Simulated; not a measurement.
A set of 12 reactions (ligand exchange), with CCSD(T)/CBS values in kJ/mol:

| reaction | ΔE |
| --- | --- |
| `C[Si](C)(C)[O][Cu]` + HBr → `[Cu][Br]` + `C[Si](C)(C)O` | -134.6 |
| `C[O][GeH]([CH3])[SiH3]` + `OC(O)O` → `OC(O)O[SiH3]` + `C[O][GeH2][CH3]` | -72.1 |
| `[GeH3][S][GeH3]` + `C[SiH2]O` → `C[SiH2][O][GeH3]` + `[SH][GeH3]` | 14.4 |
| `[OH][GaH][Br]` + H₂S → `[OH][GaH][SH]` + HBr | 42.0 |
| `BO[SiH2]B` + `N[SiH2][SiH3]` → `BN[SiH2][SiH3]` + `BO[SiH3]` | -165.6 |
| `F[CH2][AlH][Br]` + `O[SiH3]` → `F[CH2][AlH][O][SiH3]` + HBr | 2.5 |
| `F[Si](F)(F)[SiH](Cl)Cl` + HI → `F[Si](F)(F)I` + `Cl[SiH2]Cl` | -92.2 |
| `F[SiH2][SiH3]` + `C[AsH]C` → `C[As](C)[SiH3]` + `F[SiH3]` | -35.2 |
| `BCO` + `OCS` → `BSCO` + CH₃OH | -112.0 |
| `BC(B)O[SiH3]` + `C[SiH](O)Br` → `BO[SiH](C)Br` + `BCO[SiH3]` | -120.0 |
| `CN[Si](F)(F)F` + CH₃OH → `CN[Si](F)(F)OC` + H–F | 33.8 |
| `C[SiH2]N[SiH2]F` + `OCF` → `FCO[SiH2]F` + `C[SiH2]N` | -18.6 |

Calculated with an electronic-structure code (gas phase, PBE0-D4/def2-TZVP geometries, no zero-point term in ΔE). CCSD(T)/CBS adds triple-zeta CCSD(T) − MP2 to the extrapolated MP2 energy (def2 sets, frozen cores). This one scheme is used for every species. DFT in def2-TZVPP. B3LYP here is the variant with VWN-RPA as its local correlation; programs differ in this. Elements past krypton have def2 core potentials. For As, Br, Ga, Ge, I outer-core shells are correlated without core-valence functions, which leaves a few kJ/mol of doubt a bond. Scalar relativity is left out up to krypton. Each species was taken in one conformer, which may not be the lowest. Close contacts that the SMILES don't draw, and that count in the energies: O···B 1.68 Å in `BCO`.

**Question.** Give the mean, mean absolute and largest difference (level minus CCSD(T)/CBS, kJ/mol) for: PBE-D4, r2SCAN-D4, PBE0-D4, B3LYP-D4, B2PLYP, HF/def2-TZVPP, MP2/def2-TZVPP, SCS-MP2/def2-TZVPP, CCSD/def2-TZVPP, CCSD(T)/def2-TZVPP, HF/def2-QZVPP, SCS-MP2/def2-QZVPP, MP2/CBS(def2), CCSD/CBS(def2). (Best estimate.)

**Answer.** The program gave:
| level | mean | mean absolute | largest |
| --- | --- | --- | --- |
| PBE-D4 | 7.7 | 8.2 | 21.9 |
| r2SCAN-D4 | 2.5 | 2.8 | 5.6 |
| PBE0-D4 | 4.4 | 5.6 | 15.2 |
| B3LYP-D4 | 0.0 | 4.0 | 12.8 |
| B2PLYP | -1.1 | 4.1 | -6.1 |
| HF/def2-TZVPP | -9.0 | 14.4 | -42.4 |
| MP2/def2-TZVPP | -1.7 | 4.1 | 11.3 |
| SCS-MP2/def2-TZVPP | -2.5 | 5.5 | 10.5 |
| CCSD/def2-TZVPP | -0.6 | 3.1 | -7.6 |
| CCSD(T)/def2-TZVPP | 0.4 | 2.8 | 7.6 |
| HF/def2-QZVPP | -9.5 | 15.2 | -40.9 |
| SCS-MP2/def2-QZVPP | -2.9 | 4.9 | -11.1 |
| MP2/CBS(def2) | -2.0 | 4.0 | -12.6 |
| CCSD/CBS(def2) | -0.9 | 2.2 | -7.1 |

The largest T1 diagnostic in the set is 0.025, for `C[Si](C)(C)[O][Cu]` (customary mark 0.02).

CCSD(T)/CBS is a level of theory with its own doubt, and the functionals carry their triple-zeta basis error, so these figures describe this set and don't rank the functionals.

Wall-clock times of runs on species here (2 to 15 atoms): PBE-D4/def2-TZVPP single point (45 runs), 0.2 to 17 s each on 2 to 4 threads, plus one NVIDIA H100 GPU for 3 of the runs; B3LYP-D4/def2-TZVPP single point (45 runs), 0.25 to 23 s each on 2 to 4 threads, plus one NVIDIA H100 GPU for 3 of the runs; MP2/def2-QZVPP single point (35 runs), 4.2 to 35 s each on 2 to 4 threads, plus one NVIDIA H100 GPU for 4 of the runs; PBE0-D4/def2-TZVP vibrational analysis (38 runs), 1.2 s to 4.6 min each on 2 to 4 threads, plus one NVIDIA H100 GPU for 4 of the runs. They ran on various AMD EPYC, Arm Neoverse and Intel Xeon processors (where recorded). Some hosts and some GPUs were shared, and the program was a development build.
